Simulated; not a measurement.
Reaction (isomerisation): `O=CBO[SiH3]` → `[SiH3]B1OCO1`

Calculated with an electronic-structure code (gas phase, PBE0-D4/def2-TZVP geometries, no zero-point term in ΔE). CCSD(T)/CBS is the MP2 limit (def2-TZVPP, def2-QZVPP) plus CCSD(T) − MP2 in def2-TZVPP, frozen cores. DFT in def2-TZVPP. B3LYP here is the variant with VWN-RPA as its local correlation; programs differ in this. Each species was taken in one conformer, which may not be the lowest.

`O=CBO[SiH3]`:

Z-matrix (Å, degrees):
```
Si
O 1 1.678
H 1 1.480 2 111.0
H 1 1.480 2 111.0 3 -126.6
H 1 1.485 2 103.4 3 116.7
B 2 1.332 1 134.2 3 63.2
C 6 1.614 2 116.4 1 0.0
H 6 1.198 2 120.4 1 -180.0
O 7 1.213 6 118.7 2 0.1
H 7 1.112 6 122.5 2 -179.9
```

`[SiH3]B1OCO1`:

Cartesian coordinates in Å:
```
Si -1.389 0.691 -1.140
B 0.058 -0.047 0.053
O 0.134 -0.164 1.433
C 1.421 -0.712 1.168
O 1.305 -0.579 -0.244
H -1.156 2.144 -1.367
H -1.379 0.000 -2.456
H -2.722 0.519 -0.505
H 1.501 -1.755 1.481
H 2.226 -0.097 1.578
```

```tsv
level	ΔE (kJ/mol)	difference from CCSD(T)/CBS
PBE-D4	4.3	-24.0
r2SCAN-D4	15.9	-12.4
PBE0-D4	2.5	-25.8
B3LYP-D4	37.0	8.7
ωB97X-V	17.0	-11.3
ωB97M-V	26.7	-1.6
B2PLYP	34.8	6.5
PBE	2.4	-25.9
r2SCAN	15.5	-12.8
PBE0	0.9	-27.4
B3LYP	33.8	5.5
HF/def2-TZVPP	51.9	23.6
MP2/def2-TZVPP	28.6	0.3
SCS-MP2/def2-TZVPP	36.2	7.9
CCSD/def2-TZVPP	27.4	-0.9
CCSD(T)/def2-TZVPP	25.6	-2.7
HF/def2-QZVPP	53.9	25.6
MP2/def2-QZVPP	30.8	2.5
SCS-MP2/def2-QZVPP	38.4	10.1
HF/CBS(def2)	54.2	25.9
MP2/CBS(def2)	31.3	3.0
CCSD/CBS(def2)	30.1	1.8
CCSD(T)/CBS	28.3	0
```

Largest T1 diagnostic among the species: 0.015.

The D4 term adds +3.2 kJ/mol with B3LYP and +1.6 kJ/mol with PBE0; it sums over pairs of atoms, weighted by their polarisabilities, and B3LYP, whose exchange is more repulsive, gets the larger term. In def2-TZVPP, CCSD(T) changes the Hartree–Fock value by −26.3 kJ/mol (the triples alone add −1.7 kJ/mol) and MP2 changes it by −23.3 kJ/mol.

CCSD(T)/CBS has its own doubt, a few kJ/mol and more with outer-core shells, so smaller differences from it don't rank the levels.

Wall times of runs on species here (10 atoms): PBE-D4/def2-TZVPP single point (2 runs), 1.6 to 2.2 s each; B3LYP-D4/def2-TZVPP single point (2 runs), 2.7 to 3.7 s each; wB97X-V/def2-TZVPP single point (2 runs), 5 to 6.5 s each; B97M-V/def2-TZVPP single point, 8.5 s; PBE0-D4/def2-TZVP relaxation (2 runs), 13 to 24 s each; PBE0-D4/def2-TZVP vibrational analysis, 1.9 min. They ran on 4 threads of Arm Neoverse V2 (where recorded). Some hosts were shared with other jobs. The program was a development build.
